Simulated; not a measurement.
A set of 12 reactions (ligand exchange), with CCSD(T)/CBS values in kJ/mol:

```
                                                                                     reaction      ΔE
`[GeH3][GeH2][GeH2][GeH2][GeH2][GeH3]` + H–F → `[F][GeH2][GeH3]` + `[GeH3][GeH2][GeH2][GeH3]`     8.9
                    `[CH3][SnH2][SiH2]O` + `O[SiH](O)S` → `O[SiH2]S[SiH](O)O` + `[CH3][SnH3]`   -65.4
                                                   `CS[Si]Cl` + `CNC` → `CN(C)[Si]Cl` + CH₃SH   -21.7
            `C[N]([GeH3])[SiH](O)F` + `C[SiH](N)O` → `C[Si@H](O)N[Si@@H](O)F` + `C[NH][GeH3]`    -3.2
                                  `OB(O)O[Si](Cl)(Cl)Cl` + NH₃ → `N[Si](Cl)(Cl)Cl` + `OB(O)O`    40.0
                      `[CH3][AlH][CH2][GeH3]` + `N=C=O` → `[CH3][AlH][N]=C=O` + `[CH3][GeH3]`  -144.4
                                                      `B/C=C(\F)Cl` + H–F → `BF` + `C=C(F)Cl`  -102.4
                                                           `N=C(O)BN` + HCl → `NBCl` + `N=CO`   -70.4
                                    `FC(F)(F)[O][SnH3]` + `FCS` → `FC[S][SnH3]` + `OC(F)(F)F`   -16.8
                                             `C=C[Si](N)(O)F` + HBr → `N[Si](O)(F)Br` + `C=C`   -90.2
                        `O[SiH2][SiH2][SnH3]` + `[SiH3]P` → `O[SiH2]P[SiH3]` + `[SiH3][SnH3]`   -28.8
                            `[OH][AlH][SiH2][SeH]` + `FBS` → `[OH][AlH][S]BF` + `[SiH3][SeH]`  -120.8
```

Isolated molecules relaxed with PBE0-D4/def2-TZVP; ΔE leaves out vibrations. CCSD(T)/CBS is the MP2 limit (def2-TZVPP, def2-QZVPP) plus CCSD(T) − MP2 in def2-TZVPP, frozen cores. This one scheme is used for every species. Functionals use def2-TZVPP. B3LYP here is the variant with VWN-RPA as its local correlation; programs differ in this. Elements past krypton have def2 core potentials. For Br, Ge, Se, Sn outer-core shells are correlated without core-valence functions, which leaves a few kJ/mol of doubt a bond. Scalar relativity is left out up to krypton. One conformer a species, not always the lowest. Close contacts that the SMILES don't draw, and that count in the energies: F···Al 2.04 Å in `[OH][AlH][S]BF`.

Problem. Give the mean, mean absolute and largest difference (level minus CCSD(T)/CBS, kJ/mol) for: PBE-D4, r2SCAN-D4, B3LYP-D4, ωB97M-V, B2PLYP, PBE, r2SCAN, SCS-MP2/def2-TZVPP, CCSD/def2-TZVPP, CCSD(T)/def2-TZVPP, MP2/def2-QZVPP, SCS-MP2/def2-QZVPP, MP2/CBS(def2), CCSD/CBS(def2). (Best estimate.)

Solution. Computed: 
```csv
level,mean,mean absolute,largest
PBE-D4,3.6,6.6,21.4
r2SCAN-D4,-1.9,3.7,-16.4
B3LYP-D4,-0.2,4.3,-13.0
ωB97M-V,-3.1,3.6,-14.6
B2PLYP,-3.5,5.1,-26.1
PBE,1.6,8.5,21.6
r2SCAN,-2.7,4.5,-21.7
SCS-MP2/def2-TZVPP,-3.6,4.7,-12.0
CCSD/def2-TZVPP,-1.5,3.5,-9.0
CCSD(T)/def2-TZVPP,-0.4,2.3,5.5
MP2/def2-QZVPP,-2.6,4.3,-10.3
SCS-MP2/def2-QZVPP,-3.8,4.3,-13.5
MP2/CBS(def2),-2.3,4.7,-11.0
CCSD/CBS(def2),-1.1,2.0,-6.2
```

The largest T1 diagnostic in the set is 0.018, for `N=C=O` (customary mark 0.02).

CCSD(T)/CBS is a level of theory with its own doubt, and the functionals carry their triple-zeta basis error, so these figures describe this set and don't rank the functionals.

Wall times of runs on species here (2 to 20 atoms): PBE-D4/def2-TZVPP single point (47 runs), 0.2 to 24 s each on 2 to 11 threads, plus one NVIDIA H100 GPU for 6 of the runs; B3LYP-D4/def2-TZVPP single point (47 runs), 0.25 to 11 s each on 2 to 11 threads, plus one NVIDIA H100 GPU for 6 of the runs; B97M-V/def2-TZVPP single point (38 runs), 0.45 to 21 s each on 2 to 11 threads, plus one NVIDIA H100 GPU for 2 of the runs; CCSD(T)/def2-QZVPP single point (14 runs), 0.75 s to 9.2 min each on 2 to 4 threads, plus one NVIDIA H100 GPU for 5 of the runs; PBE0-D4/def2-TZVP relaxation (47 runs), 0.65 s to 1.9 min each on 2 to 11 threads, plus one NVIDIA H100 GPU for 7 of the runs; PBE0-D4/def2-TZVP vibrational analysis (37 runs), 1.2 s to 3.8 min each on 2 to 4 threads, plus one NVIDIA H100 GPU for one of the runs. They ran on various AMD EPYC, Arm Neoverse and Intel Xeon processors (where recorded). Some hosts and some GPUs were shared, and the program was a development build.
